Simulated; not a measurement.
Input (SVWN5/def2-TZVP):

Input:
```yaml
crystal:
  periodic: [false, false, false]
  atoms:
    - {symbol: Cd, position_ang: [-0.00000000, -0.00000000, -1.34399523]}
    - {symbol: Te, position_ang: [0.00000000, 0.00000000, 1.24061099]}
basis:
  gaussian:
    orbitals: def2-TZVP
hamiltonian:
  xc: {name: SVWN5}
relax: {f_tol: 0.003, max_steps: 100}
```

Output:

```
Functional definition: SVWN5
integrals: 0.02 GiB planned
755 factors; their error is unknown
mean field: 0.20 GiB planned
mean field evaluation 1: about -11835.1215 eV, gradient 4.1e1 eV
mean field evaluation 2: about -11744.9608 eV, gradient 1.4e2 eV
mean field evaluation 4: about -11832.4067 eV, gradient 3.4e1 eV
mean field evaluation 8: about -11840.5214 eV, gradient 4.5e-1 eV
mean field evaluation 16: about -11840.3973 eV, gradient 3.3e-3 eV
mean field evaluation 32: about -11836.9796 eV, gradient 1.9e-4 eV
mean field -11840.39733458 eV, -435.1265763361 hartree, gradient 2.9e-5 eV, S^2 0.000000; 4 other end points of the search recorded, 0 dependent functions left out
the calculation of the forces begins
reference -11840.39736178 eV, -435.1265773359 hartree; 22, 22 occupied and 68, 68 virtual orbitals, 755 factors
relax step   1: F+E_penalty+E_count = -11840.39733458 eV  Δ(F+E_penalty+E_count) = +0.000e0 eV  max|allowed force component| = 7.449e-1 eV/Å  Δτ_max = 0.0000 Å  (120 SCF iters, accepted)
these checks for a lower state are left out or cut short: starts, cluster_reference, orbital_swaps, neighbouring_geometries, increment
integrals: 0.02 GiB planned
755 factors; their error is unknown
mean field: 0.20 GiB planned
mean field -11840.42748553 eV, -435.1276843631 hartree, gradient 2.3e-5 eV, S^2 0.000000; 0 other end points of the search recorded, 0 dependent functions left out
the calculation of the forces begins
reference -11840.42751257 eV, -435.1276853567 hartree; 22, 22 occupied and 68, 68 virtual orbitals, 755 factors
relax step   2: F+E_penalty+E_count = -11840.42748553 eV  Δ(F+E_penalty+E_count) = -3.015e-2 eV  max|allowed force component| = 2.749e-1 eV/Å  Δτ_max = 0.0545 Å  (31 SCF iters, accepted)
these checks for a lower state are left out or cut short: starts, cluster_reference, orbital_swaps, neighbouring_geometries, increment
integrals: 0.02 GiB planned
755 factors; their error is unknown
mean field: 0.20 GiB planned
mean field evaluation 64: about -11840.4307 eV, gradient 8.3e-6 eV
mean field -11840.43067786 eV, -435.1278016791 hartree, gradient 8.3e-6 eV, S^2 0.000000; 0 other end points of the search recorded, 0 dependent functions left out
the calculation of the forces begins
reference -11840.43070494 eV, -435.1278026744 hartree; 22, 22 occupied and 68, 68 virtual orbitals, 755 factors
relax step   3: F+E_penalty+E_count = -11840.43067786 eV  Δ(F+E_penalty+E_count) = -3.192e-3 eV  max|allowed force component| = 5.063e-2 eV/Å  Δτ_max = 0.0147 Å  (33 SCF iters, accepted)
these checks for a lower state are left out or cut short: starts, cluster_reference, orbital_swaps, neighbouring_geometries, increment
integrals: 0.02 GiB planned
755 factors; their error is unknown
mean field: 0.20 GiB planned
mean field -11840.43080046 eV, -435.1278061846 hartree, gradient 5.6e-6 eV, S^2 0.000000; 0 other end points of the search recorded, 0 dependent functions left out
the calculation of the forces begins
reference -11840.43082753 eV, -435.1278071796 hartree; 22, 22 occupied and 68, 68 virtual orbitals, 755 factors
relax step   4: F+E_penalty+E_count = -11840.43080046 eV  Δ(F+E_penalty+E_count) = -1.226e-4 eV  max|allowed force component| = 7.162e-4 eV/Å  Δτ_max = 0.0024 Å  (35 SCF iters, accepted)
integrals: 0.02 GiB planned
755 factors; their error is unknown
mean field: 0.20 GiB planned
mean field evaluation 96: about -11840.4308 eV, gradient 9.6e-4 eV
mean field -11840.43080046 eV, -435.1278061846 hartree, gradient 5.6e-6 eV, S^2 0.000000; 5 other end points of the search recorded, 0 dependent functions left out
the calculation of the forces begins
reference -11840.43082753 eV, -435.1278071796 hartree; 22, 22 occupied and 68, 68 virtual orbitals, 755 factors
Total energy: -11840.43082753 eV, -435.1278071796 hartree
Atom 0 at    -0.000000     0.000000    -1.301746 Å, force     0.000000    -0.000000    -0.000716 eV/Å
Atom 1 at     0.000000    -0.000000     1.198362 Å, force    -0.000000     0.000000     0.000716 eV/Å
Dipole moment:     0.000000    -0.000000    -0.881808 e Å
```
